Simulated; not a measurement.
Program: an electronic-structure code.

input.yaml

```yaml
crystal:
  periodic: [false, false, false]
  atoms:
    - { symbol: Ge, position_ang: [0.058056, -0.047511, 0.469434] }
    - { symbol: H, position_ang: [-0.110196, -0.028749, 1.980298] }
    - { symbol: O, position_ang: [1.703749, 0.130299, -0.124732] }
    - { symbol: H, position_ang: [2.089786, -0.715415, -0.380096] }
    - { symbol: O, position_ang: [-0.931156, 1.21656, -0.223417] }
    - { symbol: H, position_ang: [-0.733854, 1.377937, -1.153544] }
    - { symbol: F, position_ang: [-0.448385, -1.598221, -0.133743] }
basis:
  gaussian: { orbitals: def2-SVP }
hamiltonian:
  xc: pbe0
  dispersion: d4
neb:
  order_check: false
  images: 5
  f_tol: 0.05
  max_iterations: 8
  final_atoms:
    - { symbol: Ge, position_ang: [-0.93538679, -0.02523263, 0.58308205] }
    - { symbol: H, position_ang: [1.72347974, -0.29983709, 1.59145966] }
    - { symbol: O, position_ang: [1.39184141, 0.09501491, 0.77502945] }
    - { symbol: H, position_ang: [1.43007735, -0.61520484, 0.10981721] }
    - { symbol: O, position_ang: [-1.05060264, 1.31324117, -0.58497661] }
    - { symbol: H, position_ang: [-0.64992834, 1.10454669, -1.43932579] }
  initial_path: idpp
```

Launched with:

```bash
$ dft run input.yaml --threads 2 --pin off --max-ram 3072MiB --backend cpu --events-out ev --progress --plain --runs-dir out
```

Task: What happens when this is run?

Result: The input was rejected before any iteration.

```
Error: invalid value for `neb.final_atoms`: lists 6 atoms but crystal.atoms has 7 — the final endpoint must contain the same atoms in the same order
```

Time and hardware: the PBE0-D4/def2-SVP path search behind this (7 atoms in its input) lasted 0.02 s of wall time on 2 threads of Intel Xeon 6975P-C (Granite Rapids). The host was shared, so the time is rough. The program was a development build.
